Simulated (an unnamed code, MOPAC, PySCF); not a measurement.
Pair of molecules: HF (SMILES F) (first 2 atoms) with CH6Si (SMILES C[SiH3]); geometry from B3LYP-D3(BJ)/def2-TZVP, rigid monomers moved along the line of their centres of mass till H2···H8 is 1.91 Å.
(charge 0, multiplicity 1):
```xyz
10

F      0.4622     0.6342    -0.3607
H      0.7698     0.1600     0.3807
C     -1.2505     0.4597     2.8955
Si     0.2473    -0.5981     3.2588
H     -0.9539     1.4689     2.6062
H     -1.8909     0.5303     3.7765
H     -1.8374     0.0369     2.0789
H      1.1211    -0.6911     2.0486
H     -0.1273    -1.9858     3.6131
H      1.0832    -0.0233     4.3368
```

Monomers are frozen at their geometry in the pair; levels with a basis set take the counterpoise correction. Rows marked so take none.

Cores are frozen in the correlated methods. CBS: X⁻³ extrapolation of the correlation energy, Hartree–Fock from the larger set. Rows in 6-311+G**, 6-31G*, STO-3G carry no dispersion term and start afresh at each structure (6-31G* with six Cartesian d functions). MP2/6-31G* freezes PySCF's default core. The state reached by AM1, PM3 isn't checked.

Run with the unnamed code (Gaussian orbitals); MOPAC for AM1, PM3 (differences of heats of formation); PySCF for 6-311+G** rows, 6-31G* rows, STO-3G rows, the dispersion terms. Values without a source in brackets are computed.

Other levels give for the interaction energy: PBE/def2-TZVPPD -113.7; B3LYP/def2-TZVPPD -84.5; B3LYP-D3(BJ)/def2-TZVPPD -128.0; wB97M-V/def2-TZVPPD -112.2; MP2/CBS(aug-cc-pV(D+d)Z, aug-cc-pV(T+d)Z) + ΔCCSD(T)/aug-cc-pV(D+d)Z -105.1 meV.

Problem. What do these common cheap choices give for the same quantity: AM1, PM3, HF/STO-3G (no counterpoise), HF/6-31G*, BP86/6-31G* (no counterpoise), B3LYP/6-311+G** (no counterpoise), MP2/6-31G*, MP2/6-31G* (no counterpoise)?

Solution. AM1 18.6; PM3 -133.9; HF/STO-3G (no counterpoise) 27.1; HF/6-31G* -31.1; BP86/6-31G* (no counterpoise) -95.3; B3LYP/6-311+G** (no counterpoise) -91.1; MP2/6-31G* -47.2; MP2/6-31G* (no counterpoise) -102.1 meV. They span -133.9 to 27.1 meV.

The unnamed code is a first-principles code.
